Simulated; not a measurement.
Reaction (formal exchange of groups at the Al–Ga bond): `[SiH3][O][Al]([Cl])[GaH2]` + CH₄ → `[CH3][Al]([Cl])[O][SiH3]` + `[GaH3]`

Computed with an electronic-structure code on PBE0-D4/def2-TZVP structures; ΔE is electronic, products minus reactants. CCSD(T)/CBS adds triple-zeta CCSD(T) − MP2 to the extrapolated MP2 energy (def2 sets, frozen cores). This one scheme is used for every species. Functionals use def2-TZVPP. For Ga outer-core shells are correlated without core-valence functions, which leaves a few kJ/mol of doubt a bond. Scalar relativity is left out up to krypton. One conformer a species, not always the lowest.

| level | ΔE (kJ/mol) | difference from CCSD(T)/CBS |
| --- | --- | --- |
| LDA (SPW92) | 33.8 | -0.3 |
| PBE-D4 | 40.9 | 6.8 |
| BLYP-D4 | 37.5 | 3.4 |
| B97M-V | 24.7 | -9.4 |
| r2SCAN0-D4 | 30.4 | -3.7 |
| BHLYP-D4 | 34.3 | 0.2 |
| CAM-B3LYP-D4 | 29.0 | -5.1 |
| revPBE | 41.7 | 7.6 |
| r2SCANh | 30.5 | -3.6 |
| r2SCAN0 | 30.3 | -3.8 |
| CAM-B3LYP | 28.3 | -5.8 |
| CCSD/def2-SVP | 30.5 | -3.6 |
| MP2/def2-TZVPP | 27.8 | -6.3 |
| SCS-MP2/def2-TZVPP | 29.0 | -5.1 |
| CCSD(T)/def2-TZVPP | 32.5 | -1.6 |
| HF/def2-QZVPP | 28.4 | -5.7 |
| CCSD(T)/CBS | 34.1 | 0 |

Largest T1 diagnostic among the species: 0.013.

From BLYP to BHLYP (50 % exact exchange), in def2-TZVPP and without D4, ΔE moves by −6.2 kJ/mol. Leaving LDA and LC-ωPBE aside and taking each functional with its dispersion term where it has one, the values spread over 16.2 kJ/mol, from B97M-V to PBE-D4. LDA lies −6.9 kJ/mol from PBE without D4.

CCSD(T)/CBS has its own doubt, a few kJ/mol and more with outer-core shells, so smaller differences from it don't rank the levels.

Wall times of runs on species here (4 to 11 atoms): BLYP-D4/def2-TZVPP single point (4 runs), 0.25 to 2.6 s each; CCSD(T)/def2-SVP single point (4 runs), 0.2 to 4.7 s each; B97M-V/def2-TZVPP single point (4 runs), 1 to 9 s each; PBE0-D4/def2-TZVP vibrational analysis (4 runs), 1.7 s to 3.7 min each. They ran on 2 to 4 threads of Intel Xeon 6975P-C (where recorded). Some hosts were shared with other jobs. The program was a development build.
